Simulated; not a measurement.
Consider the substitution at a C–C bond: `C#CCC` + `Cl[SiH2][SeH]` → `C[Se][SiH2]Cl` + `C#CC`.

Calculated with an electronic-structure code (gas phase, PBE0-D4/def2-TZVP geometries, no zero-point term in ΔE). CCSD(T)/CBS adds triple-zeta CCSD(T) − MP2 to the extrapolated MP2 energy (def2 sets, frozen cores). This one scheme is used for every species. Functionals use def2-TZVPP. For Se outer-core shells are correlated without core-valence functions, which leaves a few kJ/mol of doubt a bond. Scalar relativity is left out up to krypton. One conformer a species, not always the lowest.

(1) Is it downhill or uphill in electronic energy at CCSD(T)/CBS, and by how much? (An estimate is asked.)

(2) What do these levels give: PBE0-D4, r2SCAN, PBE0, r2SCAN0, BHLYP, RPA@PBE/def2-TZVPP? (Best estimate.)

Largest T1 diagnostic among the species: 0.011.

## Answers

(1) Computed: Downhill: ΔE = -0.9 kcal/mol.

(2) The program gave: PBE0-D4 -1.2, r2SCAN -1.3, PBE0 -0.7, r2SCAN0 -0.7, BHLYP 0.0, RPA@PBE/def2-TZVPP -0.5 kcal/mol.

Leaving LDA and LC-ωPBE aside and taking each functional with its dispersion term where it has one, the values, not all of them listed here, spread over 1.9 kcal/mol, from BLYP-D4 to CAM-B3LYP-D4. LDA lies +1.3 kcal/mol from PBE without D4. From PBE to PBE0 (25 % exact exchange), in def2-TZVPP and without D4, ΔE moves by +0.8 kcal/mol. In def2-TZVPP, CCSD(T) changes the Hartree–Fock value by −1.7 kcal/mol (the triples alone add −0.5 kcal/mol) and MP2 changes it by −2.3 kcal/mol.

Wall-clock times of runs on species here (6 to 10 atoms): LC-wPBE/def2-TZVPP single point (2 runs), 0.75 to 1.4 s each on 4 threads; PBE0-D4/def2-TZVPP single point (4 runs), 0.75 to 2.4 s each on 2 to 4 threads; PBE0-D4/def2-TZVP relaxation (4 runs), 4.9 to 22 s each on 2 to 4 threads; PBE0-D4/def2-TZVP vibrational analysis (4 runs), 21 to 97 s each on 2 to 4 threads. The processor was Arm Neoverse V1 (where recorded). Some hosts were shared, and the program was a development build.
